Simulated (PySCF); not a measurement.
Isomers of C5H14N2Si2.

All values: PBE0/pcSseg-1 (PySCF) at GFN2-xTB geometries, gas phase, one conformer each.

(1) Rank by LUMO energy, lowest first.
A. `[CH3:1][SiH2:2][N:3]([SiH3:4])[CH2:5][CH2:6][CH2:7][C:8]#[N:9]` with C1–Si2–N3–Si4 169°, Si2–N3–C5–C6 -106°, N3–C5–C6–C7 63°, C5–C6–C7–C8 68°
B. `[CH3:1][N:2]([CH3:3])[SiH2:4][CH2:5][SiH2:6][CH2:7][C:8]#[N:9]` with C1–N2–Si4–C5 -38°, N2–Si4–C5–Si6 90°, Si4–C5–Si6–C7 69°, C5–Si6–C7–C8 59°
C. `[CH:1]#[C:2][SiH2:3][NH:4][SiH2:5][NH:6][CH:7]([CH3:8])[CH3:9]` with C2–Si3–N4–Si5 178°, Si3–N4–Si5–N6 -176°, N4–Si5–N6–C7 172°, Si5–N6–C7–C8 44°
D. `[CH2:1]=[CH:2][CH2:3]/[CH:4]=[N:5]\[SiH2:6][N:7]([CH3:8])[SiH3:9]` with C1–C2–C3–C4 110°, C2–C3–C4–N5 90°, C4–N5–Si6–N7 114°, N5–Si6–N7–C8 158°
E. `[CH3:1][NH:2][SiH2:3][N:4]([SiH3:5])[C@:6]12[CH2:7][C@H:8]1[CH2:9]2` with C1–N2–Si3–N4 -175°, N2–Si3–N4–Si5 23°, Si3–N4–C6–C7 -95°
F. `[CH3:1][C:2]([CH3:3])([SiH2:4][NH2:5])[SiH2:6][CH2:7][C:8]#[N:9]` with C1–C2–Si4–N5 56°, C2–Si4–N5–H 51° and -172°, C1–C2–Si6–C7 65°, C2–Si6–C7–C8 178°

(2) Rank by the lowest Hirshfeld charge on any atom, highest value first.
A. `[CH3:1][C:2]([CH3:3])([SiH2:4][NH2:5])[SiH2:6][CH2:7][C:8]#[N:9]` with C1–C2–Si4–N5 56°, C2–Si4–N5–H 51° and -172°, C1–C2–Si6–C7 65°, C2–Si6–C7–C8 178°
B. `[CH3:1][N:2]([CH3:3])[SiH2:4][CH2:5][SiH2:6][CH2:7][C:8]#[N:9]` with C1–N2–Si4–C5 -38°, N2–Si4–C5–Si6 90°, Si4–C5–Si6–C7 69°, C5–Si6–C7–C8 59°
C. `[CH:1]#[C:2][SiH2:3][NH:4][SiH2:5][NH:6][CH:7]([CH3:8])[CH3:9]` with C2–Si3–N4–Si5 178°, Si3–N4–Si5–N6 -176°, N4–Si5–N6–C7 172°, Si5–N6–C7–C8 44°
D. `[CH3:1][NH:2][SiH2:3][N:4]([SiH3:5])[C@:6]12[CH2:7][C@H:8]1[CH2:9]2` with C1–N2–Si3–N4 -175°, N2–Si3–N4–Si5 23°, Si3–N4–C6–C7 -95°

(3) Rank by the highest IAO charge on any atom, lowest value first.
A. `[CH2:1]=[CH:2][CH2:3]/[CH:4]=[N:5]\[SiH2:6][N:7]([CH3:8])[SiH3:9]` with C1–C2–C3–C4 110°, C2–C3–C4–N5 90°, C4–N5–Si6–N7 114°, N5–Si6–N7–C8 158°
B. `[CH3:1][SiH2:2][N:3]([SiH3:4])[CH2:5][CH2:6][CH2:7][C:8]#[N:9]` with C1–Si2–N3–Si4 169°, Si2–N3–C5–C6 -106°, N3–C5–C6–C7 63°, C5–C6–C7–C8 68°
C. `[CH3:1][NH:2][SiH2:3][N:4]([SiH3:5])[C@:6]12[CH2:7][C@H:8]1[CH2:9]2` with C1–N2–Si3–N4 -175°, N2–Si3–N4–Si5 23°, Si3–N4–C6–C7 -95°
D. `[CH:1]#[C:2][SiH2:3][NH:4][SiH2:5][NH:6][CH:7]([CH3:8])[CH3:9]` with C2–Si3–N4–Si5 178°, Si3–N4–Si5–N6 -176°, N4–Si5–N6–C7 172°, Si5–N6–C7–C8 44°
E. `[CH:1]#[C:2][CH2:3][C@@H:4]([CH2:5][NH:6][SiH3:7])[NH:8][SiH3:9]` with C2–C3–C4–C5 -64°, C3–C4–C5–N6 -174°, C4–C5–N6–Si7 164°, C3–C4–N8–Si9 90°
F. `[CH3:1][N:2]([CH3:3])[SiH2:4][CH2:5][SiH2:6][CH2:7][C:8]#[N:9]` with C1–N2–Si4–C5 -38°, N2–Si4–C5–Si6 90°, Si4–C5–Si6–C7 69°, C5–Si6–C7–C8 59°

Results:

(1) D (-0.97 eV), C (-0.13 eV), F (0.08 eV), A (0.23 eV), B (0.39 eV), E (0.62 eV).

(2) B (-0.246 e), D (-0.258 e), A (-0.311 e), C (-0.331 e).

(3) E (+0.750 e), B (+0.877 e), F (+0.893 e), A (+0.988 e), D (+1.005 e), C (+1.035 e).

All values together:

```
                          SMILES  μ (D)  HOMO (eV)  LUMO (eV)  lowest IAO charge (e)  highest IAO charge (e)  lowest Hirshfeld charge (e)  highest Hirshfeld charge (e)
          C[SiH2]N([SiH3])CCCC#N   3.00      -7.05       0.23             -0.781 (N)             +0.877 (Si)                   -0.260 (N)                   +0.365 (Si)
        CC(C)([SiH2]N)[SiH2]CC#N   5.91      -7.62       0.08             -0.837 (N)             +0.875 (Si)                   -0.311 (N)                   +0.356 (Si)
     C#CC[C@@H](CN[SiH3])N[SiH3]   1.13      -6.51       0.41             -0.681 (N)             +0.750 (Si)                   -0.248 (N)                   +0.347 (Si)
          CN(C)[SiH2]C[SiH2]CC#N   4.65      -6.49       0.39             -0.840 (C)             +0.893 (Si)                   -0.246 (C)                   +0.365 (Si)
CN[SiH2]N([SiH3])[C@]12C[C@H]1C2   1.26      -6.68       0.62             -0.763 (N)             +1.035 (Si)                   -0.258 (N)                   +0.388 (Si)
          C#C[SiH2]N[SiH2]NC(C)C   1.75      -6.79      -0.13             -0.946 (N)             +1.005 (Si)                   -0.331 (N)                   +0.391 (Si)
       C=CC/C=N\[SiH2]N(C)[SiH3]   1.65      -6.69      -0.97             -0.785 (N)             +0.988 (Si)                   -0.267 (N)                   +0.379 (Si)
```

Conformers: `[CH3:1][SiH2:2][N:3]([SiH3:4])[CH2:5][CH2:6][CH2:7][C:8]#[N:9]` with C1–Si2–N3–Si4 169°, Si2–N3–C5–C6 -106°, N3–C5–C6–C7 63°, C5–C6–C7–C8 68°; `[CH3:1][C:2]([CH3:3])([SiH2:4][NH2:5])[SiH2:6][CH2:7][C:8]#[N:9]` with C1–C2–Si4–N5 56°, C2–Si4–N5–H 51° and -172°, C1–C2–Si6–C7 65°, C2–Si6–C7–C8 178°; `[CH:1]#[C:2][CH2:3][C@@H:4]([CH2:5][NH:6][SiH3:7])[NH:8][SiH3:9]` with C2–C3–C4–C5 -64°, C3–C4–C5–N6 -174°, C4–C5–N6–Si7 164°, C3–C4–N8–Si9 90°; `[CH3:1][N:2]([CH3:3])[SiH2:4][CH2:5][SiH2:6][CH2:7][C:8]#[N:9]` with C1–N2–Si4–C5 -38°, N2–Si4–C5–Si6 90°, Si4–C5–Si6–C7 69°, C5–Si6–C7–C8 59°; `[CH3:1][NH:2][SiH2:3][N:4]([SiH3:5])[C@:6]12[CH2:7][C@H:8]1[CH2:9]2` with C1–N2–Si3–N4 -175°, N2–Si3–N4–Si5 23°, Si3–N4–C6–C7 -95°; `[CH:1]#[C:2][SiH2:3][NH:4][SiH2:5][NH:6][CH:7]([CH3:8])[CH3:9]` with C2–Si3–N4–Si5 178°, Si3–N4–Si5–N6 -176°, N4–Si5–N6–C7 172°, Si5–N6–C7–C8 44°; `[CH2:1]=[CH:2][CH2:3]/[CH:4]=[N:5]\[SiH2:6][N:7]([CH3:8])[SiH3:9]` with C1–C2–C3–C4 110°, C2–C3–C4–N5 90°, C4–N5–Si6–N7 114°, N5–Si6–N7–C8 158°.

Run times: 7 timed runs behind this (PBE0/pcSseg-1 NMR shielding; inputs of 23 atoms) needed 40 s to 2.2 min of wall time each (median 2 min), on one thread of Arm Neoverse N1 or Intel Xeon 6975P-C. The hosts were shared with other jobs.
